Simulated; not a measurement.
Reactions of CH5BrGe, SMILES `[GeH3][CH2]Br`.

Program: an electronic-structure code. Geometries: PBE0-D4/def2-TZVP. ΔE: electronic, gas phase. CCSD(T)/CBS adds triple-zeta CCSD(T) − MP2 to the extrapolated MP2 energy (def2 sets, frozen cores). This one scheme is used for every species. No spin–orbit coupling; open shells (•) take unrestricted orbitals. For Br, Ge outer-core shells are correlated without core-valence functions, which leaves a few kJ/mol of doubt a bond. Scalar relativity is left out up to krypton. One conformer a species, not always the lowest.

(1) Order these by ΔE at CCSD(T)/CBS, lowest first. (Best estimate.)
A. `[GeH3][CH2]Br` → `[CH3][GeH2][Br]`
B. `[GeH3][CH2]Br` + `OBF` → `FB[O][GeH3]` + `CBr`
C. `[GeH3][CH2]Br` → `CBr` + `[GeH2]`
D. `[GeH3][CH2]Br` + CH₄ → `CCBr` + GeH₄
E. `[GeH3][CH2]Br` → `[CH2]Br`• + `[GeH3]`•
F. `[GeH3][CH2]Br` + `CN[SiH2]F` → `C[N]([GeH3])[SiH2]F` + `CBr`

Largest T1 diagnostic: 0.014, for `[CH2]Br`•.

## Answers

(1) A (-151.4 kJ/mol), B (-40.1 kJ/mol), F (-25.5 kJ/mol), D (+23.7 kJ/mol), C (+153.4 kJ/mol), E (+342.0 kJ/mol).

Wall-clock times of runs on species here: PBE0-D4/def2-TZVP vibrational analysis (13 runs), 1.7 s to 3.2 min each. They ran on 2 to 4 threads of AMD EPYC 7R13 or Arm Neoverse V2 (where recorded), plus one NVIDIA H100 GPU for one of the runs. Some shared hosts and GPUs; development build.
